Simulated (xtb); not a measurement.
Cl2Sc (SMILES [Cl][Sc+][Cl]), charge +1, singlet, at a GFN2-xTB geometry (such geometries of metal compounds can be far from the true shape) (the multiplicity is a formal guess), atoms displaced at random by about 0.06 Å a coordinate; GFN2-xTB (xtb).

This input is right and runs as meant.

xtb was given this input:
```
$ xtb mol.xyz --gfn 2 --chrg 1 --uhf 0 --opt --json

# file mol.xyz
3

Sc     0.41413553     0.06211316     0.42250408
Cl     1.11428368     0.35179832    -1.71323289
Cl    -1.67563107    -0.30902639     1.17052101
```

It converges to -9.70395 Eh.

Edit:
```diff
-$ xtb mol.xyz --gfn 2 --chrg 1 --uhf 0 --opt --json
+$ xtb mol.xyz --gfn 3 --chrg 1 --uhf 0 --opt --json
```

Q: Predict the outcome of the edited job.

A: --gfn 3 names no method. The program accepts it and gives the same energy as the correct input, -9.70395 Eh, so here the slip does no harm.

Edit:
```diff
-$ xtb mol.xyz --gfn 2 --chrg 1 --uhf 0 --opt --json
+$ xtb mol.xyz --gfn 2 --chrg 1 --uhf 0 --opt --solvent --json
```

Q: What happens when this is run?

A: An option is misspelt. The program ignores the option; the run is otherwise unchanged.

Edit:
```diff
-$ xtb mol.xyz --gfn 2 --chrg 1 --uhf 0 --opt --json
+$ xtb mol.xyz --gfn 2 --chrg 1 --uhf 0 --opt --cycles 2 --json
```

Q: Predict the outcome of the edited job.

A: --cycles 2 stops the optimiser early. The run doesn't converge: `*** FAILED TO CONVERGE GEOMETRY OPTIMIZATION IN 2 ITERATIONS ***`.
